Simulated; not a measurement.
Coherent X-ray form factor from a spherical all-electron density. Calculated with a radial shooting solver on a logarithmic mesh with Libxc functionals: Dirac Kohn-Sham, PBE, spin-unpolarised, spherical densities, finite nucleus; Fermi nuclear charge, rms radius of each element as measured or else 0.836 A^(1/3) + 0.57 fm.

sin(theta)/lambda (1/angstrom)  f0 (electrons)
0.05                                   105.713
0.1                                    102.270
0.15                                    97.592
0.2                                     92.505
0.25                                    87.475
0.3                                     82.680
0.4                                     73.938
0.5                                     66.351
0.6                                     59.896
0.8                                     49.918
1                                       42.790
1.25                                    36.311
1.5                                     31.313
2                                       23.476

The species is in the configuration that NIST lists as its ground one. Which atom or ion scatters so?

Answer. The hassium ion Hs+, [Rn] 5f14 6d5 7s2. Extrapolating in s^2 from the first two rows gives f0(0) = 106.9, near the electron count 107; among species with that count, the fall with angle is slower the higher Z, and the table is that of Z = 108; from so few rows the species is fixed only to a neighbour or two.

Timing: the run behind this took 0.28 s (wall time) on one thread (processor not recorded).
